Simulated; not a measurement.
All-electron atom: Ac1.75+ in [Hg] 7s2 6p(up 2.75, down 2.5) (fractional occupations, a model configuration).

Calculated with a radial shooting solver on a logarithmic mesh with Libxc functionals: scalar-relativistic Kohn-Sham, PBE, spin-polarised, spherical densities, finite nucleus; Fermi nuclear charge, rms radius 5.6697 fm.

Energy parts (hartree):
part                       energy
total                 -25690.4405
kinetic                29789.6153
electron-nucleus      -64620.0787
Hartree                 9584.1277
exchange-correlation    -444.1048

Orbitals (lengths in bohr, moments of r in powers of bohr):
orbital,occ.,eigenvalue (hartree),<r^2>,<r>,<r^4>
1s up,1,-3932.383,0.0002873,0.01433,2.334e-07
1s down,1,-3932.383,0.0002873,0.01433,2.334e-07
2s up,1,-726.5199,0.004311,0.06021,0.00003248
2s down,1,-726.5197,0.004311,0.06021,0.00003248
2p up,3,-610.5781,0.003791,0.05562,0.00002864
2p down,3,-610.5779,0.003791,0.05562,0.00002864
3s up,1,-181.6225,0.02761,0.1553,0.001149
3s down,1,-181.6223,0.02761,0.1553,0.001149
3p up,3,-149.1326,0.02926,0.1588,0.001339
3p down,3,-149.1323,0.02926,0.1588,0.001339
3d up,5,-119.4041,0.02431,0.1442,0.001031
3d down,5,-119.4039,0.02431,0.1442,0.001031
4s up,1,-45.56516,0.1287,0.3378,0.02373
4s down,1,-45.56482,0.1287,0.3378,0.02373
4p up,3,-34.93207,0.1492,0.3625,0.03252
4p down,3,-34.93171,0.1492,0.3625,0.03251
4d up,5,-23.71061,0.1639,0.3773,0.04155
4d down,5,-23.71021,0.1639,0.3773,0.04155
4f up,7,-11.63838,0.1687,0.3787,0.05182
4f down,7,-11.63794,0.1687,0.3787,0.05181
5s up,1,-10.22542,0.5700,0.7143,0.4572
5s down,1,-10.22450,0.5700,0.7143,0.4571
5p up,3,-7.01601,0.7261,0.8044,0.7568
5p down,3,-7.01514,0.7260,0.8044,0.7564
5d up,5,-3.52201,1.046,0.9593,1.670
5d down,5,-3.52055,1.045,0.9589,1.666
6s up,1,-2.04290,2.791,1.582,11.09
6s down,1,-2.03646,2.790,1.582,11.08
6p up,2.75,-1.26803,4.119,1.918,24.81
6p down,2.5,-1.26104,4.126,1.919,24.94
7s up,1,-0.52794,14.66,3.634,302.2
7s down,1,-0.52654,14.72,3.641,304.3

The highest occupied level is 7s down at -14.328 eV. Summed over all electrons, <r^2> = 78.21 bohr^2, which gives a Langevin (diamagnetic) susceptibility term of -61.9 x 10^-6 cm^3/mol. The electron density at the nucleus is 5.31e+06 e/bohr^3 (large components only). The spin density at the nucleus is -0.823 e/bohr^3 (1s -0.274, 2s 0.092, 3s 0.100, 4s 0.057, 5s 0.221, 6s -2.265, 7s 1.246). The density falls to 0.001 e/bohr^3 at r = 4.94 bohr.

Cost: the calculation behind this took 0.41 s of wall time on one thread (processor not recorded).
